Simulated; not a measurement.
Reactions of C2H2F4O, SMILES `FC(F)OC(F)F`.

Calculated with an electronic-structure code (gas phase, PBE0-D4/def2-TZVP geometries, no zero-point term in ΔE). CCSD(T)/CBS is the MP2 limit (def2-TZVPP, def2-QZVPP) plus CCSD(T) − MP2 in def2-TZVPP, frozen cores. This one scheme is used for every species. Double bonds are as drawn, so ΔE can hold a change between cis and trans. Open shells (•) are unrestricted, without spin–orbit coupling. One conformer a species, not always the lowest.

Q: Order these by ΔE at CCSD(T)/CBS, lowest first. (Best estimate.)
A. `FC(F)OC(F)F` + `FC1CO1` → `FC(F)[C@H]1O[C@H]1F` + `OC(F)F`
B. `FC(F)OC(F)F` + `[CH3]`• → `F[C](F)OC(F)F`• + CH₄
C. `FC(F)OC(F)F` + `F/C=C/C(F)F` → `F/C(=C/C(F)F)C(F)F` + `OC(F)F`

A: A (-32.8 kJ/mol), C (-15.4 kJ/mol), B (+0.8 kJ/mol).

Largest T1 diagnostic: 0.014, for `F[C](F)OC(F)F`•.

Wall-clock times of runs on species here: PBE0-D4/def2-TZVP vibrational analysis (8 runs), 1.7 s to 2.7 min each. They ran on 2 to 4 threads of various AMD EPYC and Arm Neoverse processors (where recorded), plus one NVIDIA H100 GPU for one of the runs. Some shared hosts and GPUs; development build.
